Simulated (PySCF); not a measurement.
Predicted microwave data (PBE0/def2-SVPD in PySCF (dipole) on a GFN2-xTB geometry, gas phase) for one isomer of C6H5F3O:

```
Rotational constants : A = 3365, B = 689.1, C = 667.9 MHz
Dipole components    : |μa| = 1.38 D, |μb| = 0.26 D, |μc| = 2.47 D
Inertial defect      : -126.91 u·Å²
κ                    : -0.98
```

Question: Which structure is it? (One computed conformer of each.)
A. `[CH2:1]=[C:2]1[CH:3]=[C:4]1[O:5][CH2:6][C:7]([F:8])([F:9])[F:10]` with C3–C4–O5–C6 -3°, C4–O5–C6–C7 -81°
B. `CCC#CC(=O)C(F)(F)F`
C. `[CH2:1]=[CH:2][CH2:3][C:4](=[C:5]=[O:6])[C:7]([F:8])([F:9])[F:10]` with C1–C2–C3–C4 111°, C2–C3–C4–C5 109°
D. `[CH:1]#[C:2][C@@H:3]([C:4]([CH3:5])=[O:6])[C:7]([F:8])([F:9])[F:10]` with C2–C3–C4–C5 67°
E. `CC(=O)C#CCC(F)(F)F`

Answer: A. It is C=C1C=C1OCC(F)(F)F, a near-prolate asymmetric top, point group C1. The candidates at the same level (rigid rotor, commonest isotopes):

```tsv
SMILES	A (MHz)	B (MHz)	C (MHz)	μa (D)	μb (D)	μc (D)	Δ (u·Å²)	point group	rotor
C=CCC(=C=O)C(F)(F)F	1619	1196	821.7	1.31	1.75	0.63	-119.74	C1	asymmetric top
C#C[C@@H](C(C)=O)C(F)(F)F	1608	1264	955.8	0.18	1.70	1.45	-185.58	C1	asymmetric top
C=C1C=C1OCC(F)(F)F	3365	689.1	667.9	1.38	0.26	2.47	-126.91	C1	near-prolate asymmetric top
CCC#CC(=O)C(F)(F)F	2374	719.7	615.9	4.90	0.90	0.00	-94.54	Cs	asymmetric top
CC(=O)C#CCC(F)(F)F	3273	550.0	516.1	1.49	0.21	0.00	-94.13	Cs	near-prolate asymmetric top
```

`CCC#CC(=O)C(F)(F)F` has A 29 % too low; `C#C[C@@H](C(C)=O)C(F)(F)F` has B 83 % too high; `CC(=O)C#CCC(F)(F)F` has C 23 % too low; `C=CCC(=C=O)C(F)(F)F` has B 74 % too high. No structure here is proved a minimum.

Cost: 5 timed runs behind this (TDDFT PBE0/def2-SVPD; inputs of 15 atoms) needed 40 s to 1.7 min of wall time each (median 57 s), on one thread of various Arm Neoverse and Intel Xeon processors (where recorded). Some hosts were shared with other jobs, which can slow a run.
